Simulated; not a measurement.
Sr2+, configuration [Ar] 3d10 4s1 4p6 5p1 (not the ground configuration). Calculated with a radial shooting solver on a logarithmic mesh with Libxc functionals: scalar-relativistic Kohn-Sham, SCAN, spin-polarised, spherical densities, finite nucleus; open shells are filled with parallel spins first (spin-orbit coupling, left out, can overturn this in heavy ions); meta-GGA in the generalised Kohn-Sham scheme; Fermi nuclear charge, rms radius 4.224 fm.

Local quantities along the radius. ELF = 1/(1 + alpha^2) is the electron localisation function; alpha = (tau - tau_W)/tau_unif compares the Pauli kinetic energy density with that of the uniform gas (summed over spins). tau is taken from the large components.

```
   r/bohr * ELF (the largest magnitude, 1, reaches the edge; | marks zero)
 0.001759 |                                                      *
 0.002032 |                                                      *
 0.002366 |                                                      *
 0.002732 |                                                      *
 0.003155 |                                                      *
 0.003644 |                                                      *
 0.004208 |                                                      *
  0.00486 |                                                      *
 0.005658 |                                                      *
 0.006534 |                                                      *
 0.007546 |                                                      *
 0.008715 |                                                      *
  0.01006 |                                                      *
  0.01162 |                                                      *
  0.01353 |                                                      *
  0.01563 |                                                      *
  0.01805 |                                                     *
  0.02084 |                                                     *
  0.02407 |                                                    *
   0.0278 |                                                  *
  0.03211 |                                              *
  0.03738 |                                      *
  0.04317 |                            *
  0.04985 |                    *
  0.05757 |                *
  0.06649 |                 *
  0.07679 |                      *
  0.08939 |                               *
   0.1032 |                                      *
   0.1192 |                                         *
   0.1377 |                                          *
    0.159 |                                      *
   0.1837 |                            *
   0.2138 |                 *
   0.2469 |              *
   0.2852 |                  *
   0.3293 |                             *
   0.3803 |                                      *
   0.4392 |                                          *
   0.5113 |                                         *
   0.5905 |                                     *
    0.682 |                         *
   0.7876 |             *
   0.9096 |         *
    1.051 |                *
    1.213 |                               *
    1.412 |                                         *
    1.631 |                                          *
    1.884 |                                     *
    2.176 |                    *
    2.512 |    *
    2.902 |  *
    3.378 |        *
    3.901 |                    *
    4.505 |                       *
    5.203 |                   *
    6.009 |          *
     6.94 |   *
    8.079 |*
     9.33 *
    10.78 *
```

On this mesh the ELF has minima near r = 0.058, 0.25, 0.91, 2.9 bohr, which separate the shells, and maxima near 0.14 (0.78), 0.44 (0.77), 1.6 (0.79), 4.5 (0.44).

The calculation behind this took 0.26 s of wall time on one thread (processor not recorded).
